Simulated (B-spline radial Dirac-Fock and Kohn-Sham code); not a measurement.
Magnetic form factor of the 4f shell of Pu⁴⁶⁺

System: the Pu⁴⁶⁺ ion in the configuration [Kr] 4d10 4f2.

Calculated with a radial finite-basis atomic code, using Dirac-Fock densities. ⟨j_K⟩ is the integral of the 4f radial density with the spherical Bessel function j_K(4πsr), s = sin θ/λ.

Hund's rules give S = 1, L = 5, J = 4 for 4f2, so g = 0.800, and the dipole approximation is F = ⟨j0⟩ + C₂⟨j2⟩ with C₂ = (2 − g)/g = 1.500.

```
s (Å⁻¹)    ⟨j0⟩    ⟨j2⟩    ⟨j4⟩    ⟨j6⟩  F (dipole)
      0  1.0000  0.0000  0.0000  0.0000      1.0000
   0.04  0.9989  0.0004  0.0000  0.0000      0.9995
   0.05  0.9982  0.0007  0.0000  0.0000      0.9993
   0.07  0.9966  0.0014  0.0000  0.0000      0.9986
   0.09  0.9943  0.0023  0.0000  0.0000      0.9977
   0.11  0.9915  0.0034  0.0000  0.0000      0.9966
   0.14  0.9863  0.0055  0.0000  0.0000      0.9945
   0.18  0.9775  0.0090  0.0000  0.0000      0.9909
   0.22  0.9665  0.0133  0.0001  0.0000      0.9865
   0.28  0.9463  0.0213  0.0002  0.0000      0.9782
   0.36  0.9127  0.0343  0.0005  0.0000      0.9641
   0.45  0.8667  0.0518  0.0011  0.0000      0.9444
   0.57  0.7944  0.0785  0.0027  0.0001      0.9121
   0.72  0.6914  0.1145  0.0064  0.0002      0.8631
   0.92  0.5440  0.1609  0.0148  0.0008      0.7854
   1.16  0.3725  0.2049  0.0306  0.0028      0.6798
   1.46  0.1938  0.2314  0.0564  0.0081      0.5410
```

Radial moments of the shell: ⟨r²⟩ = 0.09542, ⟨r⁴⟩ = 0.01434, ⟨r⁶⟩ = 0.003127 in powers of bohr.
